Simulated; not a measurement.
HFOSi, SMILES `O[Si]F` (charge 0, multiplicity 1).

Z-matrix (Å, degrees):
```
O
H 1 0.9631
Si 1 1.6372 2 120.17
F 3 1.6200 1 101.55 2 0.00
```
Charge 0, spin multiplicity 1.

Frozen-core energies in 6-31g from the program at a geometry from PBE0-D3(BJ)/def2-TZVP; the HF reference has <S^2> = 0.00 and the T1 diagnostic is 0.017.

```json
[
 {"level": "HF", "energy (Ha)": "-463.77515"},
 {"level": "MP2", "energy (Ha)": "-464.06756"},
 {"level": "CCSD", "energy (Ha)": "-464.07472"},
 {"level": "CCSD(T)", "energy (Ha)": "-464.08003"}
]
```

### Question
Estimate the energies of CCSDT, CCSDT(Q) and CCSDTQ, and give each level's difference from CCSDTQ.

### Answer

| level | energy (Ha) | difference from CCSDTQ (mHa) |
|---|---|---|
| MP2 | -464.06756 | 13.76 |
| CCSD | -464.07472 | 6.60 |
| CCSD(T) | -464.08003 | 1.30 |
| CCSDT | -464.08028 | 1.04 |
| CCSDT(Q) | -464.08145 | -0.13 |
| CCSDTQ | -464.08132 | 0.00 |
